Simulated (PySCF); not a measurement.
Intended: ClCu, triplet, geometry from GFN2-xTB (such geometries of metal compounds can be far from the true shape) (the multiplicity is a formal guess), LC-WPBE/6-31G*, TDA in PySCF.

Input for PySCF:
```python
from pyscf import gto, scf, dft, tdscf

mol = gto.M(
    atom='''
Cu   -0.00000000   -0.00000000   -0.78379968
Cl    0.00000000    0.00000000    1.33707005
''',
    basis='6-31g*',
    spin=2,
    verbose=4,
)

mf = dft.UKS(mol)
mf.xc = 'lc_wpbe'
mf.kernel()
td = mf.TDDFT_TDA()
td.nstates = 5
td.kernel()
td.analyze()
```

What the program printed (banner, timings and long lists left out):

```
direct_scf = True
direct_scf_tol = 1e-13
number electrons alpha = 24  beta = 22
XC library pyscf.dft.libxc version 7.1.2
    S. Lehtola, C. Steigemann, M. J. T. Oliveira, and M. A. L. Marques,  SoftwareX 7, 1–5 (2018)
XC functionals = lc_wpbe
    O. A. Vydrov and G. E. Scuseria,  J. Chem. Phys. 125, 234109 (2006)
radial grids:
    Treutler-Ahlrichs [JCP 102, 346 (1995); DOI:10.1063/1.469408] (M4) radial grids

becke partition: Becke, JCP 88, 2547 (1988); DOI:10.1063/1.454033
pruning grids: <function nwchem_prune>
grids dens level: 3
symmetrized grids: False
atomic radii adjust function: <function treutler_atomic_radii_adjust>
small_rho_cutoff = 0
Set gradient conv threshold to 3.16228e-05
tot grids = 39520
init E= -2099.53509155691

cycle= 1 E= -2099.67817950019  delta_E= -0.143  |g|= 1.07  |ddm|= 1.29
cycle= 2 E= -2098.90747146602  delta_E= 0.771  |g|= 1.97  |ddm|= 1.75
cycle= 3 E= -2099.97227175239  delta_E= -1.06  |g|= 0.208  |ddm|= 1.17
cycle= 4 E= -2099.98753017748  delta_E= -0.0153  |g|= 0.0227  |ddm|= 0.268
cycle= 5 E= -2099.9881918644  delta_E= -0.000662  |g|= 0.0127  |ddm|= 0.0579
cycle= 6 E= -2099.98851369169  delta_E= -0.000322  |g|= 0.00797  |ddm|= 0.0416
cycle= 7 E= -2099.9886803727  delta_E= -0.000167  |g|= 0.00513  |ddm|= 0.034
cycle= 8 E= -2099.98872069186  delta_E= -4.03e-05  |g|= 0.00209  |ddm|= 0.0148
cycle= 9 E= -2099.98873010121  delta_E= -9.41e-06  |g|= 0.000248  |ddm|= 0.00939
cycle= 10 E= -2099.98873026519  delta_E= -1.64e-07  |g|= 9.92e-05  |ddm|= 0.00136
cycle= 11 E= -2099.98873029407  delta_E= -2.89e-08  |g|= 4.14e-05  |ddm|= 0.0004
cycle= 12 E= -2099.98873030129  delta_E= -7.22e-09  |g|= 2.42e-05  |ddm|= 0.000186
cycle= 13 E= -2099.98873030463  delta_E= -3.35e-09  |g|= 2.31e-05  |ddm|= 8.55e-05
cycle= 14 E= -2099.98873030896  delta_E= -4.33e-09  |g|= 2.27e-05  |ddm|= 0.000108
cycle= 15 E= -2099.98873031171  delta_E= -2.75e-09  |g|= 2.27e-05  |ddm|= 6.82e-05
cycle= 16 E= -2099.9887303141  delta_E= -2.39e-09  |g|= 2.27e-05  |ddm|= 5.93e-05
cycle= 17 E= -2099.98873031319  delta_E= 9.12e-10  |g|= 2.27e-05  |ddm|= 2.27e-05
Extra cycle  E= -2099.98873031573  delta_E= -2.54e-09  |g|= 2.27e-05  |ddm|= 6.3e-05
converged SCF energy = -2099.98873031573  <S^2> = 2.0018727  2S+1 = 3.0012482
Traceback (most recent call last):
  File "input.py", line 16, in <module>
  File "site-packages/pyscf/scf/hf.py", line 1813, in __getattr__
AttributeError: 'UKS' object has no attribute 'TDDFT_TDA'
```

**Question.** What went wrong, and how is it mended?

**Answer.** The class name is misspelt. The run stops with an error: `AttributeError: 'UKS' object has no attribute 'TDDFT_TDA'`. Mend: TDA.
```diff
 mf.kernel()
-td = mf.TDDFT_TDA()
+td = mf.TDA()
 td.nstates = 5
```
The mended run converges to -2099.98873 Eh.
